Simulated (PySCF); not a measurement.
## Radial density of Rf⁸⁶⁺ (rutherfordium, charge +86)

UHF, [Ar], closed-shell 1S. Calculation: PySCF 2.14, in an even-tempered Gaussian basis (16 s from 34 bohr⁻², ratio 2.5; 10 p from 44 bohr⁻², ratio 2.5; 4 d from 170 bohr⁻², ratio 2.7; 4 f from 260 bohr⁻², ratio 2.7); the non-relativistic Hamiltonian (point nucleus).

| r (bohr) | 4πr²ρ (e/bohr) |
| --- | --- |
| 0.000228 | 0.5052 |
| 0.000383 | 1.384 |
| 0.000644 | 3.708 |
| 0.00108 | 9.575 |
| 0.00182 | 23.23 |
| 0.00307 | 50.80 |
| 0.00516 | 93.45 |
| 0.00867 | 130.6 |
| 0.0146 | 129.8 |
| 0.0245 | 134.6 |
| 0.0413 | 171.9 |
| 0.0694 | 87.51 |
| 0.117 | 80.98 |
| 0.196 | 24.61 |
| 0.330 | 0.2831 |

A non-relativistic calculation at this Z misses sizeable relativistic shifts. Spin-orbit coupling, which splits the p, d and f shells strongly at this Z, is absent.
